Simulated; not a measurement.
Reactions of `C[SiH2]CB(F)F`.

Gas-phase electronic energies from the program, PBE0-D4/def2-TZVP geometries. CBS: MP2 limit from def2 TZ/QZ plus the TZ coupled-cluster correction, frozen cores. This one scheme is used for every species. DFT in def2-TZVPP. Elements past krypton have def2 core potentials. For Br, I outer-core shells are correlated without core-valence functions, which leaves a few kJ/mol of doubt a bond. Scalar relativity is left out up to krypton. Each species was taken in one conformer, which may not be the lowest.

| reaction | CCSD/CBS(def2) (kJ/mol) | ωB97X-V (kJ/mol) | PBE0-D4 (kJ/mol) | r2SCAN-D4 (kJ/mol) |
| --- | --- | --- | --- | --- |
| `C[SiH2]CB(F)F` + `OCO` → `C[SiH2]OCO` + `CB(F)F` | -85 | -83 | -74 | -82 |
| `C[SiH2]CB(F)F` + `O[SiH2]S` → `FB(F)C[SiH3]` + `CO[SiH2]S` | 106 | 101 | 107 | 108 |
| `C[SiH2]CB(F)F` + CH₃SH → `CSB(F)F` + `C[SiH2]C` | -39 | -42 | -44 | -47 |
| `C[SiH2]CB(F)F` + `OC(F)(F)F` → `C[SiH2]OC(F)(F)F` + `CB(F)F` | -90 | -89 | -79 | -87 |
| `C[SiH2]CB(F)F` + HI → `FB(F)I` + `C[SiH2]C` | -22 | -21 | -23 | -25 |
| `C[SiH2]CB(F)F` + `SS` → `C[SiH2]CSS` + `FBF` | 64 | 64 | 63 | 66 |
| `C[SiH2]CB(F)F` + `FBr` → `FB(F)Br` + `C[SiH2]CF` | -174 | -167 | -168 | -171 |
| `C[SiH2]CB(F)F` + CH₄ → `CCB(F)F` + `C[SiH3]` | 64 | 63 | 67 | 71 |
| `C[SiH2]CB(F)F` + H–F → `C[SiH2]CF` + `FBF` | 137 | 124 | 136 | 133 |
| `C[SiH2]CB(F)F` + `BSC#C` → `C#CSB[SiH2]C` + `CB(F)F` | 17 | 17 | 10 | 15 |

**Question.** Give the CCSD(T)/CBS values in the same order. (An estimate is asked.)

**Answer.** Computed: -82, 108, -41, -88, -23, 60, -170, 66, 139, 14 kJ/mol.

Largest T1 diagnostic: 0.014, for `BSC#C`.

Wall times of runs on species here (2 to 13 atoms): PBE0-D4/def2-TZVPP single point (26 runs), 0.15 to 9.5 s each on 2 to 4 threads, plus one NVIDIA H100 GPU for 2 of the runs; PBE0-D4/def2-TZVP vibrational analysis (20 runs), 1.2 s to 4.9 min each on 2 to 4 threads, plus one NVIDIA H100 GPU for 2 of the runs. They ran on various AMD EPYC, Arm Neoverse and Intel Xeon processors (where recorded). Some hosts and some GPUs were shared with other jobs. The program was a development build.
